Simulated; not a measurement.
Geometry (Å), basis def2-TZVP:
```xyz
4

H      0.00000     0.00000    -2.38477
Be     0.00000     0.00000    -1.04618
Be     0.00000     0.00000     1.04618
H      0.00000     0.00000     2.38477
```

Output of a run of the program:

```
Functional definition: PBE0
integrals: 0.01 GiB planned
370 factors; their error is unknown
mean field: 0.08 GiB planned
mean field evaluation 1: about -831.1460 eV, gradient 1.0e1 eV
mean field evaluation 2: about -831.5417 eV, gradient 2.9e0 eV
mean field evaluation 4: about -831.5802 eV, gradient 4.4e-2 eV
mean field evaluation 8: about -831.5747 eV, gradient 3.6e-4 eV
mean field -831.57467866 eV, -30.5598057792 hartree, gradient 3.1e-5 eV, S^2 0.000000; 0 other end points of the search recorded, 0 dependent functions left out
the calculation of the forces begins
reference -831.57470977 eV, -30.5598069225 hartree; 5, 5 occupied and 45, 45 virtual orbitals, 370 factors
relax step   1: F+E_penalty+E_count = -831.57467866 eV  Δ(F+E_penalty+E_count) = +0.000e0 eV  max|allowed force component| = 1.314e-1 eV/Å  Δτ_max = 0.0000 Å  (20 SCF iters, accepted)
these checks for a lower state are left out or cut short: starts, cluster_reference, orbital_swaps, neighbouring_geometries, increment
integrals: 0.01 GiB planned
370 factors; their error is unknown
mean field: 0.08 GiB planned
mean field evaluation 16: about -831.5763 eV, gradient 2.4e-4 eV
mean field -831.57633048 eV, -30.5598664826 hartree, gradient 1.8e-5 eV, S^2 0.000000; 0 other end points of the search recorded, 0 dependent functions left out
the calculation of the forces begins
reference -831.57636190 eV, -30.5598676371 hartree; 5, 5 occupied and 45, 45 virtual orbitals, 370 factors
relax step   2: F+E_penalty+E_count = -831.57633048 eV  Δ(F+E_penalty+E_count) = -1.652e-3 eV  max|allowed force component| = 7.166e-2 eV/Å  Δτ_max = 0.0155 Å  (22 SCF iters, accepted)
these checks for a lower state are left out or cut short: starts, cluster_reference, orbital_swaps, neighbouring_geometries, increment
integrals: 0.01 GiB planned
370 factors; their error is unknown
mean field: 0.08 GiB planned
mean field -831.57650541 eV, -30.5598729110 hartree, gradient 1.0e-5 eV, S^2 0.000000; 0 other end points of the search recorded, 0 dependent functions left out
the calculation of the forces begins
reference -831.57653681 eV, -30.5598740648 hartree; 5, 5 occupied and 45, 45 virtual orbitals, 370 factors
relax step   3: F+E_penalty+E_count = -831.57650541 eV  Δ(F+E_penalty+E_count) = -1.749e-4 eV  max|allowed force component| = 5.370e-4 eV/Å  Δτ_max = 0.0024 Å  (18 SCF iters, accepted)
integrals: 0.01 GiB planned
370 factors; their error is unknown
mean field: 0.08 GiB planned
mean field evaluation 32: about -831.5823 eV, gradient 4.5e-2 eV
mean field -831.57650541 eV, -30.5598729110 hartree, gradient 1.0e-5 eV, S^2 0.000000; 1 other end points of the search recorded, 0 dependent functions left out
the calculation of the forces begins
reference -831.57653681 eV, -30.5598740648 hartree; 5, 5 occupied and 45, 45 virtual orbitals, 370 factors
Total energy: -831.57653681 eV, -30.5598740648 hartree
Atom 0 at     0.000000    -0.000000    -2.400217 Å, force     0.000000     0.000000    -0.000537 eV/Å
Atom 1 at    -0.000000     0.000000    -1.052683 Å, force    -0.000000    -0.000000     0.000192 eV/Å
Atom 2 at    -0.000000     0.000000     1.052683 Å, force     0.000000     0.000000    -0.000192 eV/Å
Atom 3 at     0.000000    -0.000000     2.400217 Å, force    -0.000000    -0.000000     0.000537 eV/Å
Dipole moment:    -0.000000    -0.000000     0.000000 e Å
```

Task: Write an input that produces this run.

Result: This is not unique; one that fits is 
Input:
```yaml
crystal:
  periodic: [false, false, false]
  atoms:
    - {symbol: H, position_ang: [-0.00000000, -0.00000000, -2.38477291]}
    - {symbol: Be, position_ang: [-0.00000000, -0.00000000, -1.04618228]}
    - {symbol: Be, position_ang: [0.00000000, 0.00000000, 1.04618228]}
    - {symbol: H, position_ang: [0.00000000, 0.00000000, 2.38477291]}
basis:
  gaussian:
    orbitals: def2-TZVP
hamiltonian:
  xc: {name: PBE0}
relax: {f_tol: 0.003, max_steps: 100}
```
